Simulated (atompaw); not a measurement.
# Plane-wave convergence, PAW (atompaw) potential for Pa (Z = 91)

```
Element                 : protactinium
Generator               : atompaw 4.2.0.5
Type                    : PAW
Functional              : LDA (PW92)
Relativity              : scalar-relativistic
Frozen core             : [Xe] 4f14 5d10
Valence charge          : 13
Reference configuration : 5f2 6s2 6p6 6d1 7s1.5 7p0.5
Partial waves           : 6s (bound): rc 2.55 bohr; 7s (bound): rc 3.00 bohr; 6p (bound): rc 2.85 bohr; 7p (bound): rc 2.65 bohr; 6d (bound): rc 3.00 bohr; 6d channel at 0.8 Ry: rc 3.00 bohr; 5f (bound): rc 3.00 bohr; 5f channel at 1.3 Ry: rc 1.50 bohr
Local potential         : ultrasoft scheme with l = 4 at -0.5 Ry, radius 2.25 bohr
Core correction         : smooth core density matched at 2.65 bohr
Augmentation charge     : gaussian compensation charge, radius 3.00 bohr; PAW radius 3.00 bohr; waves and projectors: custom polynom vanderbiltortho
```

The pseudo-atom Hamiltonian at the reference potential is diagonalised in spherical Bessel functions j_l(qr) that vanish at 20 bohr, with q² up to the cutoff. All-electron valence levels (Ry): 6s -3.4253, 7s -0.3499, 6p -1.7062, 7p -0.1165, 6d -0.2237, 5f -0.2333.

Task: How do the lowest levels (Ry) of each channel move with the cutoff, and are there ghosts?

Result:

```
cutoff (Ry)     s #1     s #2     p #1     p #2     p #3     d #1    d #2     f #1  Σ f·Δε (mRy)
          8  -3.4243  -0.3497  -5.5845  -1.7026  -0.1151  -0.2228  0.0292  -0.1838         124.7
         10  -3.4247  -0.3498  -5.6508  -1.7030  -0.1163  -0.2235  0.0292  -0.2199          47.7
         12  -3.4249  -0.3499  -5.6524  -1.7046  -0.1163  -0.2235  0.0292  -0.2308          16.3
         15  -3.4251  -0.3499  -5.6699  -1.7060  -0.1164  -0.2236  0.0292  -0.2325           3.5
         18  -3.4253  -0.3499  -5.6825  -1.7062  -0.1165  -0.2237  0.0291  -0.2326           1.7
         21  -3.4253  -0.3499  -5.6903  -1.7062  -0.1165  -0.2237  0.0291  -0.2330           0.9
         25  -3.4253  -0.3499  -5.6936  -1.7062  -0.1165  -0.2237  0.0291  -0.2332           0.3
         30  -3.4253  -0.3499  -5.6937  -1.7062  -0.1165  -0.2237  0.0291  -0.2333           0.2
        400  -3.4253  -0.3499  -5.6946  -1.7062  -0.1165  -0.2237  0.0291  -0.2333           0.0
```

Result: ghost state, extra bound levels that the all-electron valence spectrum of the same l lacks: p at -77.5 eV (a true bound ghost makes a file unfit for plane-wave use); 10 mRy is reached at 15 Ry and 1 mRy at 21 Ry.

Time and hardware: the atompaw run behind this took 10 s (wall time) on one thread (processor not recorded).
